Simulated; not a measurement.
Reactions of FGeH$_{5}$SSi, SMILES `[F][GeH2][SiH2]S`.

Computed with an electronic-structure code on PBE0-D4/def2-TZVP structures; ΔE is electronic, products minus reactants. CBS: MP2 limit from def2 TZ/QZ plus the TZ coupled-cluster correction, frozen cores. This one scheme is used for every species, atoms too. DFT in def2-TZVPP. Open shells (•) are unrestricted, without spin–orbit coupling. Spin–orbit coupling would lower the free atoms: a little for F, S, Si; clearly for Ge. def2 core potentials past Kr. For Ge, Te outer-core shells are correlated without core-valence functions, so the limit isn't a true one: a few kJ/mol of doubt a bond, and 10 to 20 or more in all where bonds break to atoms. Scalar relativity is left out up to krypton. Each species was taken in one conformer, which may not be the lowest.

| reaction | CCSD(T)/CBS(def2) (kcal/mol) |
| --- | --- |
| `[F][GeH2][SiH2]S` → `[F][GeH2]`• + `[SiH2]S`• | ? |
| `[F][GeH2][SiH2]S` → F• + Ge• + 5 H• + S• + Si• | 634.0 |
| `[F][GeH2][SiH2]S` + `[NH2][AlH][O][SiH2][SiH3]` → `[SiH3][SiH2]O[SiH2]S` + `[NH2][AlH][GeH2][F]` | 6.3 |
| `[F][GeH2][SiH2]S` + `BO` → `BO[SiH2][GeH2][F]` + H₂S | -4.9 |
| `[F][GeH2][SiH2]S` + H₂ → `[F][GeH2][SiH3]` + H₂S | 7.8 |
| `[F][GeH2][SiH2]S` + `[NH2][GeH3]` → `[F][GeH2][NH][GeH3]` + `[SiH3]S` | -6.6 |
| `[F][GeH2][SiH2]S` + SiH₄ → `[F][GeH2][SiH2][SiH3]` + H₂S | ? |
| `[F][GeH2][SiH2]S` + `[CH3][Zn][TeH]` → `[CH3][Zn][Te][GeH2][F]` + `[SiH3]S` | ? |
| `[F][GeH2][SiH2]S` + `[GeH3][C]1=CC1` → `[F][GeH2][C]1=CC1` + `S[SiH2][GeH3]` | -3.3 |
| `[F][GeH2][SiH2]S` + `BO[SiH2]S` → `BO[SiH2][GeH2][F]` + `S[SiH2]S` | 2.8 |

**Question.** Fill in the missing values. (An estimate is asked.)

**Answer.** Computed: `[F][GeH2][SiH2]S` → `[F][GeH2]`• + `[SiH2]S`•: +76.0 kcal/mol; `[F][GeH2][SiH2]S` + SiH₄ → `[F][GeH2][SiH2][SiH3]` + H₂S: +10.4 kcal/mol; `[F][GeH2][SiH2]S` + `[CH3][Zn][TeH]` → `[CH3][Zn][Te][GeH2][F]` + `[SiH3]S`: -19.2 kcal/mol.

Largest T1 diagnostic: 0.016, for `[SiH2]S`•.

Wall-clock times of runs on species here (2 to 13 atoms): PBE0-D4/def2-TZVPP single point (23 runs), 0.05 to 8.5 s each on 2 to 4 threads, plus one NVIDIA H100 GPU for one of the runs; PBE0-D4/def2-TZVP vibrational analysis (17 runs), 0.15 s to 4.4 min each on 2 to 4 threads, plus one NVIDIA H100 GPU for 2 of the runs. They ran on various AMD EPYC, Arm Neoverse and Intel Xeon processors (where recorded). Some hosts and some GPUs were shared, so the times are rough. The program was a development build.
